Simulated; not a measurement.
Values are calculated unless marked as measured or tabulated.
Ta, configuration [Xe] 4f14 5d3 6s2 (the NIST ground configuration).

Level of theory: scalar-relativistic Kohn-Sham, Wu-Cohen GGA, spin-polarised, spherical densities, finite nucleus; open shells are filled with parallel spins first (spin-orbit coupling, left out, can overturn this in heavy ions); Fermi nuclear charge, rms radius 5.3507 fm (a radial shooting solver on a logarithmic mesh with Libxc functionals).

Energy parts (eV):
total: -424530.51
kinetic: 466268.40
electron-nucleus: -1048383.37
Hartree: 166128.62
exchange-correlation: -8544.16

Orbitals (lengths in bohr, moments of r in powers of bohr; r(90%) holds 90 % of the orbital's charge):
| orbital | occ. | eigenvalue (eV) | r(90%) | <r^2> | <r^4> |
|---|---|---|---|---|---|
| 1s up | 1 | -67340.35 | 0.0340 | 0.0004789 | 6.209e-07 |
| 1s down | 1 | -67340.35 | 0.0340 | 0.0004789 | 6.209e-07 |
| 2s up | 1 | -11570.17 | 0.122 | 0.007377 | 0.00009389 |
| 2s down | 1 | -11570.07 | 0.122 | 0.007377 | 0.00009389 |
| 2p up | 3 | -10143.11 | 0.115 | 0.006083 | 0.00007326 |
| 2p down | 3 | -10143.03 | 0.115 | 0.006083 | 0.00007325 |
| 3s up | 1 | -2650.176 | 0.300 | 0.04797 | 0.003466 |
| 3s down | 1 | -2650.156 | 0.300 | 0.04797 | 0.003466 |
| 3p up | 3 | -2225.504 | 0.306 | 0.04866 | 0.003714 |
| 3p down | 3 | -2225.479 | 0.306 | 0.04866 | 0.003714 |
| 3d up | 5 | -1728.865 | 0.288 | 0.04039 | 0.002876 |
| 3d down | 5 | -1728.807 | 0.288 | 0.04039 | 0.002876 |
| 4s up | 1 | -539.9374 | 0.659 | 0.2377 | 0.08208 |
| 4s down | 1 | -539.8587 | 0.659 | 0.2377 | 0.08208 |
| 4p up | 3 | -400.5569 | 0.709 | 0.2707 | 0.1094 |
| 4p down | 3 | -400.4812 | 0.709 | 0.2706 | 0.1094 |
| 4d up | 5 | -221.9102 | 0.785 | 0.3175 | 0.1635 |
| 4d down | 5 | -221.8147 | 0.785 | 0.3172 | 0.1631 |
| 4f up | 7 | -24.5868 | 1.08 | 0.5259 | 0.7097 |
| 4f down | 7 | -24.3343 | 1.07 | 0.5165 | 0.6719 |
| 5s up | 1 | -73.2357 | 1.59 | 1.368 | 2.777 |
| 5s down | 1 | -72.2219 | 1.58 | 1.354 | 2.716 |
| 5p up | 3 | -39.8388 | 1.91 | 1.917 | 5.743 |
| 5p down | 3 | -38.4611 | 1.89 | 1.890 | 5.591 |
| 5d up | 3 | -4.2338 | 3.58 | 5.993 | 76.82 |
| 5d down | 0 | -2.5551 | 3.93 | 6.996 | 120.0 |
| 6s up | 1 | -5.9230 | 4.75 | 11.78 | 221.5 |
| 6s down | 1 | -4.6979 | 5.08 | 13.28 | 291.2 |
| 6p up | 0 | -1.5633 | 7.27 | 26.05 | 1220 |
| 6p down | 0 | -0.9967 | 8.42 | 34.08 | 2215 |

The highest occupied level is 5d up at -4.234 eV. Spin moment in Bohr magnetons: 3. For comparison, the ionisation energy in NIST's Atomic Spectra Database is 7.550 eV (measured). In exact Kohn-Sham theory the highest level is minus the ionisation energy, but local and semilocal functionals leave it too shallow, through self-interaction and a potential that decays too fast; potentials with the right tail come closer. Summed over all electrons, <r^2> = 70.60 bohr^2, which gives a Langevin (diamagnetic) susceptibility term of -55.9 x 10^-6 cm^3/mol. The density falls to 0.001 e/bohr^3 at r = 4.86 bohr. The spin density at the nucleus is 0.31 e/bohr^3 (1s -0.02, 2s -0.61, 3s 0.15, 4s 0.55, 5s -10.52, 6s 10.75). The electron density at the nucleus is 1.394e+06 e/bohr^3 (large components only).

The run behind this took 0.37 s of wall time on one thread (processor not recorded).
